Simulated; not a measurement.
Reactions of C2H6OSSi, SMILES `CC(=S)[SiH2]O`.

Calculated with an electronic-structure code (gas phase, PBE0-D4/def2-TZVP geometries, no zero-point term in ΔE). CCSD(T)/CBS adds triple-zeta CCSD(T) − MP2 to the extrapolated MP2 energy (def2 sets, frozen cores). This one scheme is used for every species. Elements past krypton have def2 core potentials. For Ga, Ge, I, Mg outer-core shells are correlated without core-valence functions, which leaves a few kJ/mol of doubt a bond. Scalar relativity is left out up to krypton. One conformer a species, not always the lowest. Close contacts that the SMILES don't draw, and that count in the energies: Ga···O 2.24 Å in `O[SiH2][CH2][GaH2]`.

(1) Order these by ΔE at CCSD(T)/CBS, lowest first. (Estimate.)
A. `CC(=S)[SiH2]O` + `[CH3][GaH2]` → `O[SiH2][CH2][GaH2]` + `CC=S`
B. `CC(=S)[SiH2]O` + `[SiH3][GeH3]` → `O[SiH2][SiH2][GeH3]` + `CC=S`
C. `CC(=S)[SiH2]O` + `N[SiH2][AlH2]` → `O[SiH2]N[SiH2][AlH2]` + `CC=S`
D. `CC(=S)[SiH2]O` + `O[SiH](F)N[SiH3]` → `O[SiH2]N[SiH](O)F` + `CC([SiH3])=S`
E. `CC(=S)[SiH2]O` + `PS` → `O[SiH2]PS` + `CC=S`
F. `CC(=S)[SiH2]O` + `[F][Al]([SH])[Cl]` → `C[S][Al]([F])[Cl]` + `O[SiH2]C=S`
G. `CC(=S)[SiH2]O` + `[OH][MgH]` → `C[O][MgH]` + `O[SiH2]C=S`
H. `CC(=S)[SiH2]O` + HI → `O[SiH2]I` + `CC=S`

Largest T1 diagnostic: 0.016, for `CC=S`.

## Answers

(1) H (-84.3 kJ/mol), C (-67.2 kJ/mol), A (-31.8 kJ/mol), E (-14.2 kJ/mol), D (-5.7 kJ/mol), B (+11.1 kJ/mol), F (+43.0 kJ/mol), G (+83.9 kJ/mol).

Wall-clock times of runs on species here: PBE0-D4/def2-TZVP vibrational analysis (16 runs), 3.6 s to 3.8 min each. They ran on 2 to 4 threads of various AMD EPYC, Arm Neoverse and Intel Xeon processors (where recorded), plus one NVIDIA H100 GPU for one of the runs. Some shared hosts and GPUs; development build.
